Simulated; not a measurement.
## Molecular dynamics of TiSi40H16Cl4

Input:

```yaml
accuracy: low
crystal:
  lattice:
    - [7.67918, 0.0, 0.0]
    - [0.0, 15.358359, 0.0]
    - [0.0, 0.0, 22.2555]
  atoms:
    - { symbol: H, position: [0.409392, 0.0, 0.0449327] }
    - { symbol: H, position: [0.090608, 0.0, 0.0449327] }
    - { symbol: H, position: [0.909392, 0.0, 0.0449327] }
    - { symbol: H, position: [0.590608, 0.0, 0.0449327] }
    - { symbol: H, position: [0.409392, 0.25, 0.0449327] }
    - { symbol: H, position: [0.090608, 0.25, 0.0449327] }
    - { symbol: H, position: [0.909392, 0.25, 0.0449327] }
    - { symbol: H, position: [0.590608, 0.25, 0.0449327] }
    - { symbol: H, position: [0.409392, 0.5, 0.0449327] }
    - { symbol: H, position: [0.090608, 0.5, 0.0449327] }
    - { symbol: H, position: [0.909392, 0.5, 0.0449327] }
    - { symbol: H, position: [0.590608, 0.5, 0.0449327] }
    - { symbol: H, position: [0.409392, 0.75, 0.0449327] }
    - { symbol: H, position: [0.090608, 0.75, 0.0449327] }
    - { symbol: H, position: [0.909392, 0.75, 0.0449327] }
    - { symbol: H, position: [0.590608, 0.75, 0.0449327] }
    - { symbol: Si, position: [0.25, 0.0, 0.083822] }
    - { symbol: Si, position: [0.75, 0.0, 0.083822] }
    - { symbol: Si, position: [0.25, 0.25, 0.083822] }
    - { symbol: Si, position: [0.75, 0.25, 0.083822] }
    - { symbol: Si, position: [0.25, 0.5, 0.083822] }
    - { symbol: Si, position: [0.75, 0.5, 0.083822] }
    - { symbol: Si, position: [0.25, 0.75, 0.083822] }
    - { symbol: Si, position: [0.75, 0.75, 0.083822] }
    - { symbol: Si, position: [0.25, 0.125, 0.1448181] }
    - { symbol: Si, position: [0.75, 0.125, 0.1448181] }
    - { symbol: Si, position: [0.25, 0.375, 0.1448181] }
    - { symbol: Si, position: [0.75, 0.375, 0.1448181] }
    - { symbol: Si, position: [0.25, 0.625, 0.1448181] }
    - { symbol: Si, position: [0.75, 0.625, 0.1448181] }
    - { symbol: Si, position: [0.25, 0.875, 0.1448181] }
    - { symbol: Si, position: [0.75, 0.875, 0.1448181] }
    - { symbol: Si, position: [0.0, 0.125, 0.2058143] }
    - { symbol: Si, position: [0.5, 0.125, 0.2058143] }
    - { symbol: Si, position: [0.0, 0.375, 0.2058143] }
    - { symbol: Si, position: [0.5, 0.375, 0.2058143] }
    - { symbol: Si, position: [0.0, 0.625, 0.2058143] }
    - { symbol: Si, position: [0.5, 0.625, 0.2058143] }
    - { symbol: Si, position: [0.0, 0.875, 0.2058143] }
    - { symbol: Si, position: [0.5, 0.875, 0.2058143] }
    - { symbol: Si, position: [0.0, 0.0, 0.2668105] }
    - { symbol: Si, position: [0.5, 0.0, 0.2668105] }
    - { symbol: Si, position: [0.0, 0.25, 0.2668105] }
    - { symbol: Si, position: [0.5, 0.25, 0.2668105] }
    - { symbol: Si, position: [0.0, 0.5, 0.2668105] }
    - { symbol: Si, position: [0.5, 0.5, 0.2668105] }
    - { symbol: Si, position: [0.0, 0.75, 0.2668105] }
    - { symbol: Si, position: [0.5, 0.75, 0.2668105] }
    - { symbol: Si, position: [0.25, 0.0484534, 0.3260093] }
    - { symbol: Si, position: [0.75, 0.0484534, 0.3260093] }
    - { symbol: Si, position: [0.25, 0.2015466, 0.3098335] }
    - { symbol: Si, position: [0.75, 0.2015466, 0.3098335] }
    - { symbol: Si, position: [0.25, 0.5484534, 0.3260093] }
    - { symbol: Si, position: [0.75, 0.5484534, 0.3260093] }
    - { symbol: Si, position: [0.25, 0.7015466, 0.3098335] }
    - { symbol: Si, position: [0.75, 0.7015466, 0.3098335] }
    - { symbol: Ti, position: [0.5041547, 0.8790912, 0.6019056] }
    - { symbol: Cl, position: [0.5849977, 0.7521332, 0.5694367] }
    - { symbol: Cl, position: [0.6834956, 0.9774806, 0.5694367] }
    - { symbol: Cl, position: [0.2440565, 0.9075252, 0.5694367] }
    - { symbol: Cl, position: [0.5041547, 0.8790912, 0.6994096] }
basis:
  ecutwfc: 420.0
kpoints:
  mp_grid: { grid: [2, 1, 1] }
hamiltonian:
  xc: pbe
  pseudopotentials: { kind: paw, paw: { folder: soft_1 } }
scf:
  occupations: { method: fermi_dirac, width: 0.05 }
  lower_state_search: "off"
md:
  timestep: 0.5
  n_steps: 500
  ensemble: nve
  initial_velocities: zero
  seed: 855409
  initial_site_velocities:
    - { site: 56, velocity: [0.0, 0.0, -0.006379] }
    - { site: 57, velocity: [0.0, 0.0, -0.006379] }
    - { site: 58, velocity: [0.0, 0.0, -0.006379] }
    - { site: 59, velocity: [0.0, 0.0, -0.006379] }
    - { site: 60, velocity: [0.0, 0.0, -0.006379] }
  constraints:
    - { sites: [0, 1, 2, 3, 4, 5, 6, 7, 8, 9, 10, 11, 12, 13, 14, 15, 16, 17, 18, 19, 20, 21, 22, 23] }
```

Run as:

```bash
$ dft run input.yaml --threads 4 --pin off --max-ram 10240MiB --backend cpu --events-out ev --progress --plain --runs-dir out
```

It starts from an unrelaxed structure (largest force component 1.07 eV/Å).

Output, in part (step lines):

```
md step     0: t =     0.00 fs  T =    83.6 K  F+E_penalty+E_count = -32495.49518137 eV  E_kin = 0.399950 eV  conserved = -32495.09523138 eV  (25 SCF iters)
md step     1: t =     0.50 fs  T =    83.8 K  F+E_penalty+E_count = -32495.49600727 eV  E_kin = 0.400776 eV  conserved = -32495.09523176 eV  (5 SCF iters)
md step     2: t =     1.00 fs  T =    84.3 K  F+E_penalty+E_count = -32495.49839499 eV  E_kin = 0.403162 eV  conserved = -32495.09523260 eV  (5 SCF iters)
md step     3: t =     1.50 fs  T =    85.1 K  F+E_penalty+E_count = -32495.50233364 eV  E_kin = 0.407100 eV  conserved = -32495.09523389 eV  (5 SCF iters)
md step     4: t =     2.00 fs  T =    86.3 K  F+E_penalty+E_count = -32495.50780509 eV  E_kin = 0.412569 eV  conserved = -32495.09523560 eV  (5 SCF iters)
md step     5: t =     2.50 fs  T =    87.7 K  F+E_penalty+E_count = -32495.51478413 eV  E_kin = 0.419546 eV  conserved = -32495.09523767 eV  (3 SCF iters)
md step     6: t =     3.00 fs  T =    89.5 K  F+E_penalty+E_count = -32495.52323858 eV  E_kin = 0.427998 eV  conserved = -32495.09524011 eV  (3 SCF iters)
md step     7: t =     3.50 fs  T =    91.6 K  F+E_penalty+E_count = -32495.53312947 eV  E_kin = 0.437887 eV  conserved = -32495.09524295 eV  (2 SCF iters)
[... lines left out ...]
```

The steps, from the saved trajectory:

```csv
time (fs),T (K),potential energy less start (eV),conserved less start (meV/atom)
0,84,0.000,0.00
8,122,-0.182,0.00
16,197,-0.541,0.00
24,242,-0.756,0.00
32,238,-0.739,0.00
40,221,-0.657,0.00
48,224,-0.672,0.00
56,249,-0.792,0.00
64,284,-0.960,0.00
72,320,-1.132,0.00
80,332,-1.188,0.00
88,295,-1.011,0.00
96,247,-0.781,0.00
104,251,-0.799,0.00
112,284,-0.958,0.00
120,282,-0.948,0.00
128,243,-0.761,0.00
136,221,-0.656,0.00
144,248,-0.787,0.00
152,298,-1.024,0.00
160,324,-1.149,0.00
168,313,-1.099,0.00
176,285,-0.961,0.00
184,264,-0.861,0.00
192,265,-0.866,0.00
200,268,-0.884,0.00
208,255,-0.822,0.00
216,235,-0.724,0.00
224,224,-0.671,0.00
232,248,-0.784,0.00
240,295,-1.012,0.00
248,313,-1.099,0.00
```

The run went to its last step. The conserved energy stayed within 0.0031 meV per atom of its start (net change -0.0025 meV per atom), so the integration is sound. A run of 0.25 ps of so small a system gives no equilibrium averages. Limits of this set-up: coarse k mesh, slab without dipole correction, no dispersion correction for a molecule that may bind weakly, a typed lattice constant that wasn't relaxed here, low accuracy level.

Mean squared displacements from the first frame to the last: H 0.00 Å², Si 0.06 Å², Ti 2.62 Å², Cl 2.65 Å².

Last frame:

```xyz
61
Lattice="7.6792 0.0000 0.0000 0.0000 15.3584 0.0000 0.0000 0.0000 22.2555" Properties=species:S:1:pos:R:3
H 3.144 0.000 1.000
H 0.696 0.000 1.000
H 6.983 0.000 1.000
H 4.535 0.000 1.000
H 3.144 3.840 1.000
H 0.696 3.840 1.000
H 6.983 3.840 1.000
H 4.535 3.840 1.000
H 3.144 7.679 1.000
H 0.696 7.679 1.000
H 6.983 7.679 1.000
H 4.535 7.679 1.000
H 3.144 11.519 1.000
H 0.696 11.519 1.000
H 6.983 11.519 1.000
H 4.535 11.519 1.000
Si 1.920 0.000 1.865
Si 5.759 0.000 1.865
Si 1.920 3.840 1.865
Si 5.759 3.840 1.865
Si 1.920 7.679 1.865
Si 5.759 7.679 1.865
Si 1.920 11.519 1.865
Si 5.759 11.519 1.865
Si 1.920 1.880 3.155
Si 5.759 1.880 3.155
Si 1.920 5.769 3.296
Si 5.759 5.769 3.296
Si 1.920 9.559 3.154
Si 5.759 9.559 3.154
Si 1.920 13.448 3.296
Si 5.759 13.448 3.296
Si 0.000 1.693 4.408
Si 3.840 1.693 4.408
Si 0.000 5.623 4.741
Si 3.839 5.624 4.741
Si 0.000 9.372 4.405
Si 3.840 9.372 4.405
Si 0.000 13.299 4.741
Si 3.839 13.299 4.741
Si 0.004 0.026 5.992
Si 3.836 0.026 5.993
Si 0.001 3.568 5.934
Si 3.838 3.569 5.934
Si 0.000 7.709 5.992
Si 3.840 7.709 5.992
Si 0.000 11.245 5.935
Si 3.840 11.245 5.934
Si 1.920 0.376 7.309
Si 5.760 0.381 7.291
Si 1.920 2.617 6.808
Si 5.759 2.623 6.808
Si 1.920 8.054 7.305
Si 5.759 8.054 7.305
Si 1.920 10.296 6.809
Si 5.759 10.296 6.810
Ti 3.872 13.501 11.776
Cl 4.492 11.524 11.034
Cl 5.263 15.021 11.024
Cl 1.857 13.966 11.036
Cl 3.876 13.505 13.976
```

Run time: 49 min on 4 threads of Intel(R) Xeon(R) Platinum 8488C (Sapphire Rapids) (shared host), peak memory 5.1 GiB.
